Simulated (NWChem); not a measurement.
|  | SMILES | formula | geometry optimised at |
|---|---|---|---|
| A | [NH]=[Mo]([NH2])(=[O])[F] | MoN2H3OF | PBE0/def2-SVP |
| B | O[SiH]1OCO1 | CH4O3Si | PBE-D3(BJ)/def2-SVP |
| C | [F][Ta](=[S])([OH])[OH] | TaH2SO2F | PBE-D3(BJ)/def2-SVP |
| D | FB(Br)Br | BBr2F | PBE0/def2-SVP |

Rank by dipole moment, lowest first, as NWChem gives it at LC-BLYP (range parameter 0.33 per bohr)/def2-SVP; def2 core potentials past Kr. Flexible species stand in one conformer each, which need not be the lowest.

D (0.22 D), B (1.09 D), C (2.59 D), A (3.15 D)
